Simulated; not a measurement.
The berkelium anion Bk- inside a hard spherical wall (all orbitals vanish at R), configuration held at [Rn] 5f10 7s2 and not refilled when levels cross. All-electron calculation, scalar-relativistic Kohn-Sham, LDA (Slater exchange, VWN5 correlation), spin-polarised, spherical densities, finite nucleus; open shells are filled with parallel spins first (spin-orbit coupling, left out, can overturn this in heavy ions); Fermi nuclear charge, rms radius 5.82 fm (estimated from 0.836 A^(1/3) + 0.57 fm). Program: a radial shooting solver on a logarithmic mesh with Libxc functionals. Eigenvalues in eV for spin up, with the zero of energy where the potential of the charges vanishes at infinity; a dash marks a level that is unbound or too diffuse for the functional's potential to be trusted. A positive occupied level is held by the wall or, in an anion where self-interaction has pushed it up, behind a barrier. The pressure on the wall is -dE/dV.

R (bohr),E (hartree),kinetic (hartree),e(6s),e(6p),e(7s),e(5f),"e(7p, empty)","e(6d, empty)",pressure (GPa)
15,-32032.7067,38508.766,-49.358,-18.879,-0.087,1.472,-,-,0.0481
8,-32032.6362,38508.849,-45.245,-15.028,2.378,5.562,5.624,5.934,1.27
7,-32032.5866,38509.023,-44.116,-13.959,3.473,6.679,7.477,7.147,3.31
6,-32032.4815,38509.392,-42.471,-12.429,5.440,8.323,10.770,9.032,10.0
5,-32032.2256,38510.323,-39.808,-10.009,9.485,11.037,17.357,12.306,38.1
4,-32031.4367,38513.413,-34.557,-5.223,19.723,16.606,32.983,19.252,208
3.5,-32030.3763,38517.673,-29.545,-0.390,31.408,22.161,49.557,26.358,585
3,-32027.9437,38527.234,-20.944,8.665,54.541,32.005,80.240,39.556,1920
2.5,-32021.6460,38550.615,-4.478,27.954,104.68,50.677,142.49,67.176,7570

Time and hardware: 9 timed runs behind this needed 0.31 to 0.97 s of wall time each (median 0.33 s), on one thread (processor not recorded).
